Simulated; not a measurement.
The same redistribution along the group Mg, Zn, Cd.

Calculated with an electronic-structure code (gas phase, PBE0-D4/def2-TZVP geometries, no zero-point term in ΔE). CCSD(T)/CBS adds triple-zeta CCSD(T) − MP2 to the extrapolated MP2 energy (def2 sets, frozen cores). Elements past krypton have def2 core potentials. For Cd, In, Mg outer-core shells are correlated without core-valence functions, which leaves a few kJ/mol of doubt a bond. Scalar relativity is left out up to krypton. One conformer a species, not always the lowest.

```csv
reaction,MP2/CBS(def2) (kJ/mol),HF/CBS(def2) (kJ/mol),CCSD(T)/def2-SVP (kJ/mol),CCSD(T)/CBS(def2) (kJ/mol)
`C[O][Mg][NH2]` + `C[S][In]([Cl])[Cl]` → `C[S][Mg][NH2]` + `C[O][In]([Cl])[Cl]`,79,73,78,72
`C[O][Zn][NH2]` + `C[S][In]([Cl])[Cl]` → `C[S][Zn][NH2]` + `C[O][In]([Cl])[Cl]`,17,14,22,14
`C[O][Cd][NH2]` + `C[S][In]([Cl])[Cl]` → `C[S][Cd][NH2]` + `C[O][In]([Cl])[Cl]`,-14,-16,-11,-14
```

Largest T1 diagnostic: 0.016, for `C[O][Zn][NH2]`.

Wall-clock times of runs on species here: PBE0-D4/def2-TZVP vibrational analysis (8 runs), 45 s to 2.8 min each. They ran on 2 to 4 threads of various AMD EPYC and Arm Neoverse processors (where recorded). Some shared hosts; development build.
